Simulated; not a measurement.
All-electron atom: F+ in [He] 2s2 2p4 (the NIST ground configuration). Calculated with a radial shooting solver on a logarithmic mesh with Libxc functionals: non-relativistic Kohn-Sham, PBE, spin-polarised, spherical densities, point nucleus; open shells are filled with parallel spins first.

Local quantities along the radius. ELF = 1/(1 + alpha^2) is the electron localisation function; alpha = (tau - tau_W)/tau_unif compares the Pauli kinetic energy density with that of the uniform gas (summed over spins).

r (bohr)	ELF	alpha
0.005566	1.000	0.003850
0.006176	1.000	0.003907
0.006853	1.000	0.003972
0.007604	1.000	0.004045
0.008437	1.000	0.004128
0.009362	1.000	0.004222
0.01039	1.000	0.004329
0.01153	1.000	0.004451
0.01279	1.000	0.004591
0.01419	1.000	0.004751
0.01575	1.000	0.004936
0.01747	1.000	0.005150
0.01939	1.000	0.005399
0.02151	1.000	0.005690
0.02387	1.000	0.006032
0.02649	1.000	0.006437
0.02916	1.000	0.006879
0.03235	1.000	0.007450
0.0359	1.000	0.008141
0.03983	1.000	0.008985
0.0442	1.000	0.01003
0.04904	1.000	0.01133
0.05441	1.000	0.01299
0.06038	1.000	0.01511
0.067	1.000	0.01788
0.07434	1.000	0.02157
0.08249	0.999	0.02657
0.09153	0.999	0.03348
0.1016	0.998	0.04327
0.1127	0.997	0.05748
0.125	0.994	0.07864
0.1387	0.988	0.1110
0.154	0.975	0.1617
0.1708	0.944	0.2430
0.1895	0.877	0.3749
0.2103	0.743	0.5884
0.2334	0.540	0.9221
0.259	0.338	1.398
0.2873	0.206	1.961
0.3188	0.147	2.410
0.3538	0.139	2.490
0.3925	0.177	2.153
0.4356	0.274	1.627
0.4833	0.428	1.156
0.5363	0.594	0.8274
0.595	0.719	0.6246
0.6603	0.796	0.5056
0.7326	0.839	0.4380
0.8064	0.859	0.4046
0.8948	0.868	0.3900
0.9929	0.866	0.3937
1.102	0.853	0.4148
1.222	0.828	0.4556
1.356	0.786	0.5219
1.505	0.720	0.6234
1.67	0.624	0.7771
1.853	0.494	1.011
2.056	0.346	1.374
2.282	0.208	1.952
2.532	0.106	2.904
2.809	0.046	4.536
3.117	0.018	7.475
3.459	0.006	13.06
3.838	0.002	24.32

On this mesh the ELF has minima near r = 0.35 bohr, which separate the shells, and maxima near 0.89 (0.87).

The calculation behind this needed 0.08 s (wall time) on one thread of AMD EPYC 7R43. The host was shared with other jobs.
